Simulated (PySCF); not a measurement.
Structure problem from calculated spectra and properties.

Formula: C7H6S.

* Polarisability: 106.0 au [wB97X-D/def2-SVPD]
* Rotational structure: rotational constants A, B, C: 5.234, 0.913, 0.781 GHz [PBE0-D3(BJ)/def2-SVP]
* Valence photoelectron: vertical ionisation energy: 8.08 eV [ΔSCF wB97X-D/def2-SVPD]
* Triplet: lowest triplet excitation (Tamm–Dancoff): 3.18 eV [TDA wB97X-D/def2-SVPD]
* Dipole: 0.69 D [wB97X-D/def2-SVPD]
* 13C NMR: chemical shifts (computed TMS as zero) by class: 137.3 (1 C), 134.5 (1 C), 134.4 (1 C), 131.2 (1 C), 98.3 (1 C), 77.7 (1 C), 5.7 (1 C) ppm [GIAO B3LYP/pcSseg-1]
* 1H NMR: chemical shifts (computed TMS as zero) by class: 7.05 (1 H), 6.85 (1 H), 6.82 (1 H), 2.20 (3 H) ppm [GIAO B3LYP/pcSseg-1]
* UV, first state: lowest singlet excitation: 4.79 eV (259 nm, f = 0.309) [TDDFT wB97X-D/def2-SVPD]
* NMR, other nuclei: isotropic shieldings of nuclei other than C and H, by class: 215 (1 S) ppm [GIAO B3LYP/pcSseg-1]

Electronic properties: PySCF, gas phase, density fitting. Levels stand in brackets. Isolated species at its PBE0-D3(BJ)/def2-SVP geometry, gas phase. NMR classes are plain means over equivalent atoms (diastereotopic ones count apart unless rotation or inversion swaps them), as if these changed places fast.

Question: Propose a structure and show how it fits.

Answer: Numbering: `[CH3:1][C:2]#[C:3][c:4]1[cH:5][cH:6][cH:7][s:8]1`. Its formula, C7H6S, gives 5 degrees of unsaturation: 1 ring and 4 π bonds in the structure found (Kekulé form). 7 carbons fall into 7 classes; from least to most shielded: aromatic CH carbon [C5] (137.3 ppm), aromatic CH next to a ring sulfur [C7] (134.5 ppm), substituted aromatic carbon [C4] (134.4 ppm), aromatic CH carbon [C6] (131.2 ppm), alkyne carbon [C2] (98.3 ppm), alkyne carbon [C3] (77.7 ppm), propargylic carbon [C1] (5.7 ppm). Hydrogen classes from least to most shielded: 1 H on an aromatic CH carbon, C5 (7.05 ppm), 1 H on an aromatic CH carbon, C6 (6.85 ppm), 1 H on an aromatic CH next to a ring sulfur, C7 (6.82 ppm), 3 H on a propargylic carbon, C1 (2.20 ppm). The other shieldings belong to: 215 ppm, thiophene-type sulfur [S8]. The first electron is taken from the HOMO, whose largest Löwdin shares are 0.19 on an alkyne carbon, 0.18 on the aromatic CH next to a ring sulfur, 0.16 on the substituted aromatic carbon and 0.15 on an alkyne carbon. By its constants the optimised geometry is an asymmetric top. Structure: `CC#Cc1cccs1`. Computed isomers that give other values at the same levels: `S=Cc1ccccc1` (smallest rotational constant: 0.852 GHz; this holds for the one conformer computed). The assignments are read from this structure; whether some other isomer fits the data as well wasn't checked.

Wall-clock times with 14 atoms in the input: B3LYP/pcSseg-1 NMR shielding, 27 s; PBE0-D3(BJ)/def2-SVP geometry optimisation (2 runs), 42 to 54 s each; TDDFT wB97X-D/def2-SVPD, 2.8 min. They ran on one thread of Intel Xeon Platinum 8488C (where recorded). Each time covers all that its run computed. Some hosts were shared with other jobs, which can slow a run.
